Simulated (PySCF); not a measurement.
**Electronic absorption of [C4F3O2]-**

Species: C4F3O2 (charge -1).
Numbering: `[O:1]=[C:2]([O-:3])[C:4]#[C:5][C:6]([F:7])([F:8])[F:9]`

Method: TDDFT CAM-B3LYP/def2-SVPD, vertical, gas phase, core orbitals frozen in the response (PySCF). Isolated species at its PBE0-D3(BJ)/def2-SVP geometry, gas phase. The geometry's basis has no diffuse functions, a weakness for an anion.

**Question.** What does the calculation give for the low-lying excited states?

**Answer.** 

```tsv
state	E (eV)	λ (nm)	ν̃ (cm⁻¹)	f	main configurations (H = HOMO, L = LUMO)
S1	4.62	268.2	37280	0.0000	H→L (90%)
S2	5.11	242.8	41190	0.0000	H-2/H-1→L (≥90%)
S3	5.88	210.9	47410	0.029	H-2/H-1→L (≥76%), H-2/H-1→L+2 (≥15%)
S4	5.91	209.8	47660	0.014	H→L+2 (48%), H-3→L (34%)
S5	6.17	201.1	49740	0.0000	H-4→L (82%)
S6	6.35	195.4	51180	0.0001	H→L+1 (52%), H→L+3 (40%)
S7	6.60	187.9	53220	0.0002	H-3→L+2 (78%), H-3→L+5 (10%)
S8	6.61	187.5	53320	0.0014	H-2/H-1→L+2 (≥87%), H-2/H-1→L+5 (≥9%)
S9	6.68	185.6	53880	0.024	H-2/H-1→L+2 (≥63%), H-2/H-1→L (≥15%), H→L+1 (9%)
S10	6.77	183.0	54640	0.032	H-2/H-1→L+3 (≥48%), H-2/H-1→L+1 (≥46%)
```

Triplets (Tamm–Dancoff): T1 4.34 eV, H→L (85%); T2 4.58 eV, H-2/H-1→L (≥81%); T3 4.66 eV, H-2/H-1→L (≥89%); T4 4.83 eV, H-3→L (63%), H→L+2 (12%), H-4→L+2 (12%).

The lowest singlet lies at 4.62 eV (268 nm, ultraviolet) and is dark (f under 0.0005); its leading configuration is HOMO→LUMO (90%). The most intense listed level is S10 at 6.77 eV (183 nm, f = 0.032), 2.15 eV above S1. It is the last of those listed, so stronger ones may follow. Löwdin shares by element: HOMO oxygen 79%, carbon 14% or more; LUMO carbon 67% (atoms not listed hold the other 33%). Of the 10 states listed, 4 reach f = 0.01 and 5 stay under 0.0005. Orbital energies (eV): HOMO-3 -6.14, HOMO-2 -4.57, HOMO-1 -4.56, HOMO -4.18, LUMO 4.28, LUMO+1 4.37, LUMO+2 5.02. The oscillator strengths of these states sum to 0.100; summed over the whole spectrum of an exact calculation they would give the number of electrons, 68 (Thomas–Reiche–Kuhn). No computed singlet lies in the visible range (380 to 750 nm); the lowest, at 268 nm, stands 1.36 eV above its violet end (3.26 eV). The vertical detachment energy is 5.14 eV (ΔSCF), so S3 and higher lie in the continuum; a finite Gaussian basis only mimics such states. Orbitals of the list HOMO-3 to LUMO+2 that lie within 0.01 eV of each other are written together with a slash and their weights summed (≥ marks a lower bound); for degenerate orbitals outside that list single weights are arbitrary. The window holds the lowest 10 singlets.

Cost: the TDDFT CAM-B3LYP/def2-SVPD run behind this (9 atoms in its input) took 2.4 min on one thread of Arm Neoverse V1, with a peak memory of 1 GiB. The host was shared with other jobs.
